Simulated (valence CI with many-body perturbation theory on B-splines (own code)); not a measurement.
**Level structure of Rf LXXII**

Method: configuration interaction combined with many-body perturbation theory (CI+MBPT): five valence electrons over a frozen Dirac-Fock core [Ar] 3d10, a basis of 11 s, 11 p, 10 d, 8 f, 5 g, 2 h functions for each j, with the one-electron correlation potential Σ1 (screened to all orders), the two-electron term Σ2, the three-electron term Σ3, Breit, model QED; selected single and double excitations, second order for the rest, scaled by the run's own slope (own B-spline code, finite nucleus).

No measured spectrum was set against this ion. As an estimate, large intervals hold to a few tenths of a per cent, small ones and those within an open d or f shell to about a per cent. Among the levels kept, up to 2200 cm⁻¹ of a level comes from second order outside the variational space, and about a tenth of that is noise between levels of different J, which matters for small intervals.

Levels 1 to 45 of 187, with energies above the lowest level, (4s^2 4p1/2^2 4p3/2) J=3/2. "Leading %" is the weight of the configuration and term that name the level; weights of strongly mixed levels are sums over their largest components and can fall short. In the jj column 3d3/2^4 stands for four electrons in 3d with j = 3/2. Lifetimes count E1, E2, E3, M1 and M2 decay at the calculated energies, and are blank where another channel may lead or the interval is too uncertain; long ones can be off by a factor of two.

```
No.  Configuration  Term    J  E (× 10³ cm⁻¹)  Leading %  Lifetime                      Leading jj
  1        4s2.4p3   2P°  3/2            0.00         49                4s^2 4p1/2^2 4p3/2 (100 %)
  2     4s2.4p2.4d    2D  3/2          2150.1         43   15.7 ps      4s^2 4p1/2^2 4d3/2 (100 %)
  3     4s2.4p2.4d    2D  5/2          3200.2         36    725 fs      4s^2 4p1/2^2 4d5/2 (100 %)
  4        4s2.4p3   4S°  3/2          4872.4         55    501 ps      4s^2 4p1/2 4p3/2^2 (100 %)
  5        4s2.4p3   2D°  5/2          4936.4         99    851 ps       4s^2 4p1/2 4p3/2^2 (99 %)
  6        4s2.4p3   2P°  1/2          5029.7        100    768 ps      4s^2 4p1/2 4p3/2^2 (100 %)
  7     4s2.4p2.4f   2F°  5/2          5519.5         41    894 fs       4s^2 4p1/2^2 4f5/2 (99 %)
  8     4s2.4p2.4f   2F°  7/2          5848.1         37   1.75 ps      4s^2 4p1/2^2 4f7/2 (100 %)
  9         4s.4p4    4P  5/2          6390.1         67    423 fs       4s 4p1/2^2 4p3/2^2 (97 %)
 10         4s.4p4    2S  1/2          6591.1         62    171 fs       4s 4p1/2^2 4p3/2^2 (94 %)
 11         4s.4p4    2P  3/2          6604.8         47   92.9 fs       4s 4p1/2^2 4p3/2^2 (89 %)
 12     4s2.4p2.4d    4F  5/2          7005.2         46   21.2 ps   4s^2 4p1/2 4p3/2 4d3/2 (99 %)
 13     4s2.4p2.4d    4F  3/2          7018.6         40    929 fs   4s^2 4p1/2 4p3/2 4d3/2 (98 %)
 14     4s2.4p2.4d    4D  1/2          7018.8         80   21.9 ps   4s^2 4p1/2 4p3/2 4d3/2 (99 %)
 15     4s2.4p2.4d    2G  7/2          7077.4         56   84.8 ps   4s^2 4p1/2 4p3/2 4d3/2 (99 %)
 16     4s2.4p2.4d    2D  5/2          7273.0         38   47.5 fs   4s^2 4p1/2 4p3/2 4d3/2 (98 %)
 17     4s2.4p2.4d    2D  3/2          7306.2         36   32.2 fs   4s^2 4p1/2 4p3/2 4d3/2 (91 %)
 18     4s2.4p2.4d    2P  1/2          7314.8         39   41.0 fs   4s^2 4p1/2 4p3/2 4d3/2 (95 %)
 19     4s2.4p2.4d    4D  7/2          7952.5         48    227 ps  4s^2 4p1/2 4p3/2 4d5/2 (100 %)
 20     4s2.4p2.4d    2G  9/2          8029.8         65   2.43 ns  4s^2 4p1/2 4p3/2 4d5/2 (100 %)
 21     4s2.4p2.4d    2P  3/2          8047.3         48    963 fs   4s^2 4p1/2 4p3/2 4d5/2 (99 %)
 22     4s2.4p2.4d    2F  5/2          8072.5         39   1.02 ps   4s^2 4p1/2 4p3/2 4d5/2 (99 %)
 23     4s2.4p2.4d    4P  5/2          8189.6         41    328 fs   4s^2 4p1/2 4p3/2 4d5/2 (98 %)
 24     4s2.4p2.4d    2F  7/2          8213.7         67    402 fs   4s^2 4p1/2 4p3/2 4d5/2 (99 %)
 25     4s2.4p2.4d    2D  3/2          8247.6         60    595 fs   4s^2 4p1/2 4p3/2 4d5/2 (99 %)
 26     4s2.4p2.4d    2P  1/2          8263.1         55    487 fs   4s^2 4p1/2 4p3/2 4d5/2 (98 %)
 27      4s.4p3.4d   4D°  5/2          8514.5         29   5.99 ps   4s 4p1/2^2 4p3/2 4d3/2 (98 %)
 28      4s.4p3.4d   4D°  3/2          8521.4         29   1.82 ps   4s 4p1/2^2 4p3/2 4d3/2 (98 %)
 29      4s.4p3.4d   4P°  1/2          8526.7         48   8.01 ps   4s 4p1/2^2 4p3/2 4d3/2 (99 %)
 30      4s.4p3.4d   2F°  7/2          8587.1         26   5.88 ps   4s 4p1/2^2 4p3/2 4d3/2 (98 %)
 31      4s.4p3.4d   2D°  3/2          8707.1         34    168 fs   4s 4p1/2^2 4p3/2 4d3/2 (92 %)
 32      4s.4p3.4d   2F°  5/2          8767.4         36   84.5 fs   4s 4p1/2^2 4p3/2 4d3/2 (95 %)
 33      4s.4p3.4d   4D°  1/2          8777.3         44    104 fs   4s 4p1/2^2 4p3/2 4d3/2 (95 %)
 34     4s2.4p.4d2   4G°  5/2          9207.9         48    118 fs       4s^2 4p1/2 4d3/2^2 (95 %)
 35      4s.4p3.4d   4F°  9/2          9444.0         51   13.7 ps   4s 4p1/2^2 4p3/2 4d5/2 (98 %)
 36     4s2.4p.4d2   2P°  1/2          9451.3         47   49.2 fs       4s^2 4p1/2 4d3/2^2 (95 %)
 37     4s2.4p.4d2   2D°  3/2          9508.6         39   26.8 fs       4s^2 4p1/2 4d3/2^2 (92 %)
 38      4s.4p3.4d   2D°  5/2          9570.6         29    383 fs   4s 4p1/2^2 4p3/2 4d5/2 (98 %)
 39      4s.4p3.4d   4D°  7/2          9631.7         31    502 fs   4s 4p1/2^2 4p3/2 4d5/2 (96 %)
 40      4s.4p3.4d   2D°  3/2          9653.1         36    322 fs   4s 4p1/2^2 4p3/2 4d5/2 (94 %)
 41      4s.4p3.4d   4D°  7/2          9715.9         32    120 fs   4s 4p1/2^2 4p3/2 4d5/2 (93 %)
 42      4s.4p3.4d   2P°  1/2          9788.5         49    565 fs   4s 4p1/2^2 4p3/2 4d5/2 (98 %)
 43      4s.4p3.4d   2P°  3/2          9816.8         31    121 fs   4s 4p1/2^2 4p3/2 4d5/2 (93 %)
 44      4s.4p3.4d   2D°  5/2          9848.7         34    118 fs   4s 4p1/2^2 4p3/2 4d5/2 (92 %)
 45        4s2.4p3   2P°  3/2          9910.2         50   54.5 ps             4s^2 4p3/2^3 (98 %)
```

The ionisation energy to 4s2.4p2 3P_0 of the next ion comes out as 5393.2 eV (NIST: 5390 ± 60 eV (theoretical)). All 187 levels together are meant to be complete up to 14181 × 10³ cm⁻¹.

Timing: the run behind this took 5.4 min of wall time on one thread of Arm Neoverse V1. The host was shared, so the time is rough.
